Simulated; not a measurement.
Computed with an electronic-structure code on PBE0-D4/def2-TZVP structures; ΔE is electronic, products minus reactants. CBS: MP2 limit from def2 TZ/QZ plus the TZ coupled-cluster correction, frozen cores. DFT in def2-TZVPP. B3LYP here is the variant with VWN-RPA as its local correlation; programs differ in this. One conformer a species, not always the lowest.

Reaction (formal exchange of groups at the Si–S bond): `C[SiH2]SS` + `C#CCCN` → `C#CC[SiH2]C` + `NCSS`

```csv
level,ΔE (kcal/mol),difference from CCSD(T)/CBS
PBE-D4,8.4,-2.8
r2SCAN-D4,9.0,-2.2
PBE0-D4,9.9,-1.3
B3LYP-D4,9.5,-1.7
ωB97X-V,10.7,-0.5
ωB97M-V,10.5,-0.7
B2PLYP,10.4,-0.8
PBE,8.6,-2.6
r2SCAN,9.1,-2.1
PBE0,10.1,-1.1
B3LYP,9.9,-1.3
HF/def2-TZVPP,13.5,2.3
MP2/def2-TZVPP,10.9,-0.3
SCS-MP2/def2-TZVPP,11.4,0.2
CCSD/def2-TZVPP,11.7,0.5
CCSD(T)/def2-TZVPP,11.1,-0.1
HF/def2-QZVPP,13.5,2.3
MP2/def2-QZVPP,10.9,-0.3
SCS-MP2/def2-QZVPP,11.5,0.3
HF/CBS(def2),13.5,2.3
MP2/CBS(def2),11.0,-0.2
CCSD/CBS(def2),11.8,0.6
CCSD(T)/CBS,11.2,0
```

Largest T1 diagnostic among the species: 0.012.

In def2-TZVPP, CCSD(T) changes the Hartree–Fock value by −2.5 kcal/mol (the triples alone add −0.7 kcal/mol) and MP2 changes it by −2.7 kcal/mol. From PBE to PBE0 (25 % exact exchange), in def2-TZVPP and without D4, ΔE moves by +1.5 kcal/mol.

CCSD(T)/CBS has its own doubt, a few kJ/mol and more with outer-core shells, so smaller differences from it don't rank the levels.

Wall times of runs on species here (9 to 13 atoms): PBE-D4/def2-TZVPP single point (4 runs), 2.7 to 4.4 s each; r2SCAN-D4/def2-TZVPP single point (4 runs), 4.9 to 9.5 s each; MP2/def2-QZVPP single point (4 runs), 20 to 39 s each; CCSD(T)/def2-TZVPP single point (4 runs), 82 s to 7.9 min each. They ran on 2 to 4 threads of various Arm Neoverse processors. The hosts were shared, and the program was a development build.
